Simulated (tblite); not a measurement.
C7H9 (doublet state).
Z-matrix (Å and degrees, GFN2-xTB geometry), rows numbered from 1:
```
C 
C   1  1.4859
C   2  1.3512  1  124.31
C   3  1.4100  2  124.39  1   179.85
C   4  1.3717  3  122.63  2  -179.78
C   5  1.3370  4  152.20  3  -179.80
C   6  1.4872  5   63.91  4  -179.97
H   1  1.0913  2  110.39  3  -120.68
H   1  1.0914  2  110.42  3   121.16
H   1  1.0875  2  111.18  3     0.20
H   2  1.0822  1  116.26  3   179.80
H   3  1.0833  2  119.08  1    -0.14
H   4  1.0824  3  118.89  2     0.10
H   6  1.0606  5  151.04  7   179.82
H   7  1.0867  5  119.79  6   106.55
H   7  1.0868  5  119.65  6  -106.42
```

Computed with GFN2-xTB (tblite): harmonic, unscaled wavenumbers at the GFN2-xTB geometry, gas phase. This tight-binding method is rough: wavenumbers can miss measured ones by several per cent, in bad cases by 10 to 20. One conformer, not necessarily the lowest. Open shells enter through the occupations alone, without spin polarisation, and single modes of such species can be off by tens of per cent.

Harmonic wavenumbers (cm⁻¹): 98.4, 106.7, 122.5, 176.0, 267.7, 274.3, 380.7, 428.8, 486.3, 522.4, 735.3, 764.3, 798.5, 915.1, 961.6, 963.4, 985.2, 1010.3, 1015.4, 1039.1, 1116.7, 1139.0, 1182.9, 1216.5, 1242.2, 1277.0, 1385.4, 1403.8, 1466.4, 1469.9, 1477.7, 1564.3, 1743.7, 2971.7, 2972.0, 2992.8, 2996.5, 3037.5, 3044.4, 3051.8, 3065.0, 3242.4.

A = 11251, B = 1072, C = 991.0 MHz; mass 93.070 u (most abundant isotopes); point group Cs, symmetry number 1; spin multiplicity 2.

Zero-point energy?

Half the sum of the wavenumbers: 28556 cm⁻¹ = 81.64 kcal/mol.

What is S at 298.15 K and 1 bar for an ideal gas of classical rigid rotors and harmonic oscillators?

Translation 39.53, rotation 27.69, vibration 20.39, spin (R ln 2) 1.38: S = 89.0 cal/(mol K).

And Cp and H(298.15 K) − H(0)?

Cp = 31.22 cal/(mol K), of which vibrations give 23.27 (their classical limit is 42 R = 83.5); H(298.15 K) − H(0) = 5.76 kcal/mol without the zero-point energy, 3.39 from vibrations.

How do the functions run with temperature in this model?

```
 T (K)  S (cal/(mol K))  Cp (cal/(mol K))  H − H(0) (kcal/mol)  G − H(0) (kcal/mol)  ln q(vib)
    50             55.6              11.2                 0.44                -2.34       0.15
   100             64.9              15.9                 1.13                -5.36       0.84
373.15             96.7              37.4                 8.34               -27.73       5.98
   500            108.9              46.6                13.68               -40.78       8.46
   750            130.5              59.5                27.07               -70.78      13.28
  1000            148.8              68.0                43.08              -105.75      17.86
```

q(vib) and H(0) count from the zero-point level.

Blend soft modes into free rotors: weight 1/[1 + (100 cm⁻¹/ν̃)⁴] for the oscillator and the rest for a rotor with moment μB/(μ + B), μ = h/(8π²ν), B = 10⁻⁴⁴ kg m². What vibrational entropy results?

19.72 cal/(mol K) in place of 20.39, which changes −T·S at 298.15 K by +0.20 kcal/mol.

What must be added to the electronic energy to get the Gibbs energy at 298.15 K and 1 bar?

ZPE + [H(298.15 K) − H(0)] − T·S = 81.64 + 5.76 − 26.53 = 60.87 kcal/mol.

Which modes carry the vibrational entropy at 298.15 K?

98.4 cm⁻¹: 3.49; 106.7 cm⁻¹: 3.33; 122.5 cm⁻¹: 3.06; 176.0 cm⁻¹: 2.37; 267.7 cm⁻¹: 1.61; 274.3 cm⁻¹: 1.57 cal/(mol K); the other 36 give 4.97 together.

Hindered rotation and anharmonicity are outside this model. Other conformers, if any are populated, would add a mixing term that is left out.

Time and hardware: the GFN2-xTB harmonic vibrations run behind this (16 atoms in its input) took 0.43 s of wall time on one thread of Arm Neoverse V1. The host was shared, so the time is rough.
